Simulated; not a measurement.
Values are calculated unless marked as measured or tabulated.
Q: The polonium ion Po+ is in [Hg] 6p(1/2: 2, 3/2: 1). Code: a radial shooting solver on a logarithmic mesh with Libxc functionals. Model: Dirac Kohn-Sham, BLYP, spin-unpolarised, spherical densities, finite nucleus; Fermi nuclear charge, rms radius of each element as measured or else 0.836 A^(1/3) + 0.57 fm. Sub-shells are occupied by j as written (lower j first in brackets). One electron is removed from 6s1/2, 6p3/2, 5d5/2, 6p1/2 in turn, with full relaxation. Which removal costs least, and what does each cost?

A: 6p3/2 15.668 eV; 6p1/2 18.819 eV; 6s1/2 29.171 eV; 5d5/2 46.370 eV. The 6p3/2 electron leaves first.

Cost: 5 timed runs behind this took 0.14 to 0.16 s of wall time each (median 0.15 s), on one thread (processor not recorded).
